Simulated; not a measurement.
Stepwise reaction of `C=[CH][AlH2]` with hydrogen chloride, as a gas-phase model of exchange steps in deposition or etching. ΔE in kJ/mol; ΔG adds harmonic PBE0-D4 terms to CCSD(T)/CBS, at 1 bar.

Computed with an electronic-structure code on PBE0-D4/def2-TZVP structures; ΔE is electronic, products minus reactants. CBS: MP2 limit from def2 TZ/QZ plus the TZ coupled-cluster correction, frozen cores. This one scheme is used for every species. DFT in def2-TZVPP. B3LYP here is the variant with VWN-RPA as its local correlation; programs differ in this. Each species was taken in one conformer, which may not be the lowest.

```
step                                               reaction  PBE-D4  B3LYP-D4  ωB97M-V  CCSD(T)/CBS  ΔG(500 K)
   1          `C=[CH][AlH2]` + HCl → `C=[CH][AlH][Cl]` + H₂  -151.8    -153.5   -153.9       -155.7     -146.1
   2  `C=[CH][AlH][Cl]` + HCl → `C=[CH][Al]([Cl])[Cl]` + H₂  -144.1    -145.8   -145.8       -147.9     -139.4
```

(1) By hand: ΔE of the 2 steps together at CCSD(T)/CBS.

## Answers

(1) (-155.7) + (-147.9) = -303.6 kJ/mol, or -151.8 kJ/mol a step.

In ΔE each step is higher than the one before. All are downhill at CCSD(T)/CBS. ΔG lies between -146.1 and -139.4 kJ/mol a step. PBE-D4 differs from CCSD(T)/CBS by 3.8 to 3.9 kJ/mol a step. Isolated molecules leave out the surface, adducts and barriers. Largest T1 diagnostic: 0.011.

Wall-clock times of runs on species here (2 to 8 atoms): PBE-D4/def2-TZVPP single point (5 runs), 0.1 to 4.9 s each; B3LYP-D4/def2-TZVPP single point (5 runs), 0.1 to 10 s each; PBE0-D4/def2-TZVP relaxation (5 runs), 0.15 to 58 s each; PBE0-D4/def2-TZVP vibrational analysis (5 runs), 0.15 s to 4.3 min each. They ran on 2 threads (processor not recorded). The program was a development build.
